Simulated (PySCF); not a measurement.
CH3ClMg, SMILES [CH3][Mg][Cl]. Heavy atoms are numbered as in [Mg:1]([Cl:2])[CH3:3]. Hydrogens are named by the atom that carries them.

Coordinates come from a PBE-D3(BJ)/def2-TZVP optimisation.

All values below come from CAM-B3LYP/def2-TZVPD in PySCF.

ESP charges are fitted to the potential on shells at 1.4 to 2.0 van der Waals radii. Atomic charges (e), one atom of each kind:

```
atom      meta-Löwdin    IAO  ESP fit
--------  -----------  -----  -------
Mg1              1.36   1.45     0.83
Cl2             -0.79  -0.82    -0.48
C3 (CH3)        -0.89  -1.03    -0.72
H on C3          0.11   0.14     0.13
```
